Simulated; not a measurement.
C2H3NSi, SMILES `[C-]#[N+][Si]C` (lower singlet) (charge 0, multiplicity 1). This singlet lies 1.53 eV below the relaxed triplet at the level frozen-core CCSD(T)/cc-pVTZ // B3LYP-D3(BJ)/def2-TZVP.

Computed with frozen-core CCSD(T)/cc-pVTZ // B3LYP-D3(BJ)/def2-TZVP.

Input:
```yaml
crystal:
  periodic: [false, false, false]
  atoms:
    - { symbol: C, position_ang: [2.723518, 0.532171, 0.054432] }
    - { symbol: N, position_ang: [1.724825, -0.069783, 0.211315] }
    - { symbol: Si, position_ang: [0.394487, -1.197636, 0.526861] }
    - { symbol: C, position_ang: [-1.006627, -0.010082, 0.08129] }
    - { symbol: H, position_ang: [-0.959155, 0.880852, 0.71739] }
    - { symbol: H, position_ang: [-1.987381, -0.473928, 0.191495] }
    - { symbol: H, position_ang: [-0.889662, 0.338407, -0.950878] }
basis:
  gaussian: { orbitals: cc-pVTZ }
correlation:
  method: ccsd_t
```

Output:

```
Functional definition: HF
962 factors; integrals over basis functions are off by at most 1.1e-3 eV
mean field evaluation 1: about -11449.6915 eV, gradient 3.5e1 eV
mean field evaluation 2: about -11449.9031 eV, gradient 3.5e1 eV
mean field evaluation 4: about -11452.8123 eV, gradient 4.7e0 eV
mean field evaluation 8: about -11452.8881 eV, gradient 2.9e-1 eV
mean field evaluation 16: about -11451.9219 eV, gradient 1.8e1 eV
mean field -11452.88860867 eV, -420.8858933220 hartree, gradient 1.5e-6 eV, S^2 0.000000; 0 other end points of the search recorded, 0 dependent functions left out; unrestricted orbitals would lower it
8 core orbitals not correlated
reference -11452.88860867 eV, -420.8858933220 hartree; 10, 10 occupied and 148, 148 virtual orbitals, 962 factors
second order -16.13103505 eV of doubles, -0.00000000 eV of singles
cycle   1  -16.35911485 eV  change   -2.3e-1 eV  update   1.1e-1
cycle   2  -16.88327346 eV  change   -5.2e-1 eV  update   3.7e-2
cycle   3  -17.01147927 eV  change   -1.3e-1 eV  update   1.9e-2
cycle   4  -17.00011112 eV  change    1.1e-2 eV  update   5.2e-3
cycle   5  -17.00076489 eV  change   -6.5e-4 eV  update   2.3e-3
cycle   6  -17.00098183 eV  change   -2.2e-4 eV  update   7.0e-4
cycle   7  -17.00073236 eV  change    2.5e-4 eV  update   2.7e-4
cycle   8  -17.00074556 eV  change   -1.3e-5 eV  update   8.7e-5
cycle   9  -17.00077283 eV  change   -2.7e-5 eV  update   2.7e-5
cycle  10  -17.00075711 eV  change    1.6e-5 eV  update   1.1e-5
perturbative correction -0.82996752 eV, -0.0305007438 hartree
Total energy: -11470.71933330 eV, -421.5411603660 hartree
```
